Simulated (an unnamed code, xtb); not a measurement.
C2H6GeS: which of two isomers lies lower

Structure I: `S/C=[CH]/[GeH3]`, a singlet. Structure II: `S/C=[CH]\[GeH3]`, a singlet. Both are isolated molecules in the gas phase, relaxed with B3LYP/def2-SVP; the shapes shown needn't be the lowest conformers.

I (Å):

```xyz
10

C    -0.5738    0.1288   -2.7322
C    -0.8444    1.3907   -2.3615
Ge   -1.5803    1.8369   -0.6165
S     0.0966   -0.3156   -4.3119
H     0.1408   -1.6490   -4.0964
H    -0.7584   -0.7151   -2.0588
H    -0.6455    2.2096   -3.0646
H    -2.9420    2.5528   -0.7604
H    -0.6291    2.7767    0.1577
H    -1.7710    0.5302    0.1830
```

II (Å):

```yaml
atoms:
  - { symbol: C, position_ang: [0.1464, 0.8451, -2.6775] }
  - { symbol: C, position_ang: [-0.3257, 0.7250, -1.4257] }
  - { symbol: Ge, position_ang: [-2.1904, 0.8746, -0.8629] }
  - { symbol: S, position_ang: [-0.8546, 1.1795, -4.1012] }
  - { symbol: H, position_ang: [0.1483, 1.1586, -5.0057] }
  - { symbol: H, position_ang: [1.2166, 0.7412, -2.8876] }
  - { symbol: H, position_ang: [0.4137, 0.5215, -0.6432] }
  - { symbol: H, position_ang: [-3.0794, -0.1242, -1.6348] }
  - { symbol: H, position_ang: [-2.7331, 2.2984, -1.1148] }
  - { symbol: H, position_ang: [-2.2667, 0.5651, 0.6455] }
```

Question: Estimate E(II) − E(I) at the level CCSD(T)/def2-SVP + ΔMP2/def2-TZVPP.

Answer: Too close to call at this level: CCSD(T)/def2-SVP + ΔMP2/def2-TZVPP gives E(II) − E(I) = +0.042 eV.

The same difference at several levels:

```tsv
level	geometry	E(II) − E(I) (eV)	departure from the last row (eV)	job, with rough time for the two
GFN2-xTB	GFN2-xTB	+0.012	−0.030	optimisation
HF/STO-3G	GFN2-xTB	+0.072	+0.030	single point, 0.36 s
r2SCAN-D4/def2-SVP	GFN2-xTB	+0.040	−0.003	single point, 1.8 s
B3LYP/def2-SVP	B3LYP/def2-SVP	+0.057	+0.015	optimisation, 20 s
HF/def2-SVP	B3LYP/def2-SVP	+0.074	+0.031	part of the CCSD(T) run
MP2/def2-SVP	B3LYP/def2-SVP	+0.044	+0.001	part of the CCSD(T) run
CCSD(T)/def2-SVP	B3LYP/def2-SVP	+0.042	0.000	single point
CCSD(T)/def2-SVP + ΔMP2/def2-TZVPP	B3LYP/def2-SVP	+0.042		single point, 20 s
```

As drawn, both hold the same kinds of bond in the same numbers.

The largest departure from CCSD(T)/def2-SVP + ΔMP2/def2-TZVPP is that of HF/def2-SVP, 0.031 eV. A small imaginary or near-zero mode remains, so no thermal terms are given. The last row adds to CCSD(T) the change of the MP2 difference between the two basis sets, here 0.000 eV.

The correlated steps freeze 16 core orbitals; the filled d shell of Ge is correlated, in a basis made for valence electrons. Programs: unnamed code, xtb 6.7.1; the last row on 2 threads of Intel(R) Xeon(R) 6975P-C (Granite Rapids) on a shared host.
